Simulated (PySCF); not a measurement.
## Simulated characterisation data

PySCF 2.14 calculation with geometry: GFN2-xTB and GIAO PBE0/pcSseg-1 shieldings; non-relativistic, a single conformation, no solvent, fast rotation and ring inversion assumed for equivalent nuclei.

Shifts are taken against calculated references (same method and geometry level): ¹H, ¹³C against TMS. Splittings of carbon signals by F and P are missing where no couplings were computed. Where no couplings were computed, multiplicities follow the n + 1 count of equivalent neighbours, and m marks all less simple cases (inequivalent or close neighbours, rings, F or P nearby). Shifts are as computed. Against solution values, carbons near 30 ppm lie about +3 ppm off and those near 130 ppm about +5 ppm. Of 1211 compounds with measured shifts, 218 miss one by over three times the rms of a fit or turn the order of signals round; such compounds aren't used in these exercises.

**1.** `C=C1C=C1C1CC1`, C₇H₈. ¹H NMR (600 MHz, computed): δ 7.59 (s, 1H), 3.78 (m, 1H), 3.63 (m, 1H), 1.99 (m, 1H), 1.22 (m, 2H), 0.98 (m, 2H). ¹³C{¹H} NMR (computed): δ 155.7 (C), 129.2 (CH), 125.2 (C), 61.3 (CH2), 12.0 (CH), 9.7 (CH2).

**2.** `FC(F)O[C@@]12CCCC[C@@H]1O2`, C₇H₁₀F₂O₂. ¹H NMR (600 MHz, computed): δ 6.55 (m, 1H), 3.11 (m, 1H), 2.48 (m, 1H), 2.10 (m, 1H), 2.01 (m, 1H), 1.64 (m, 1H), 1.56 (m, 1H), 1.50 (m, 1H), 1.22 (m, 1H), 1.15 (m, 1H). ¹³C{¹H} NMR (computed): δ 123.4, 82.2, 58.9, 32.8, 29.3, 24.9, 23.6.

**3.** `C[C@@H]1CC(=O)OC[C@H]1C(F)F`, C₇H₁₀F₂O₂. ¹H NMR (600 MHz, computed): δ 6.20 (m, 1H), 4.70 (m, 1H), 4.35 (m, 1H), 2.66 (m, 1H), 2.12 (m, 1H), 2.08 (m, 1H), 1.63 (m, 1H), 1.11 (d, 3H). ¹³C{¹H} NMR (computed): δ 174.6 (C), 122.2 (CH), 65.0 (CH2), 50.8 (CH), 38.4 (CH2), 29.6 (CH), 24.5 (CH3).

Run times: 3 timed runs behind this (PBE0/pcSseg-1 NMR shielding; inputs of 15 to 21 atoms) took 15 to 68 s of wall time each, on one thread of Arm Neoverse V2 or Intel Xeon Platinum 8259CL (where recorded). Some hosts were shared with other jobs.
